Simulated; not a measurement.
Reactions of C2H7BO (`BCCO`).

Program: an electronic-structure code. Geometries: PBE0-D4/def2-TZVP. ΔE: electronic, gas phase. CCSD(T)/CBS adds triple-zeta CCSD(T) − MP2 to the extrapolated MP2 energy (def2 sets, frozen cores). This one scheme is used for every species. def2 core potentials past Kr. For I outer-core shells are correlated without core-valence functions, which leaves a few kJ/mol of doubt a bond. One conformer a species, not always the lowest. Close contacts that the SMILES don't draw, and that count in the energies: O···B 1.81 Å in `BC(O)(F)Cl`.

(1) Order these by ΔE at CCSD(T)/CBS, lowest first. (Best estimate.)
A. `BCCO` + `CCC` → `CC(C)CCO` + BH₃
B. `BCCO` → `CCBO`
C. `BCCO` + `N=CS` → `N=CSCO` + `BC`
D. `BCCO` + `OC(O)(F)Cl` → `BC(O)(F)Cl` + `OCCO`
E. `BCCO` + `C=CNCC` → `BNC=C` + `CCCCO`
F. `BCCO` → `BOCC`
G. `BCCO` + `CCC` → `BC(C)C` + `CCO`
H. `BCCO` + HI → `BCCI` + H₂O

Largest T1 diagnostic: 0.014, for `N=CS`.

## Answers

(1) B (-227.0 kJ/mol), E (-175.6 kJ/mol), F (-152.4 kJ/mol), H (-53.4 kJ/mol), C (-11.3 kJ/mol), G (+6.3 kJ/mol), A (+39.8 kJ/mol), D (+65.1 kJ/mol).

Wall-clock times of runs on species here: PBE0-D4/def2-TZVP vibrational analysis (15 runs), 0.8 s to 5.3 min each. They ran on 2 to 4 threads of various AMD EPYC, Arm Neoverse and Intel Xeon processors (where recorded). Some shared hosts; development build.
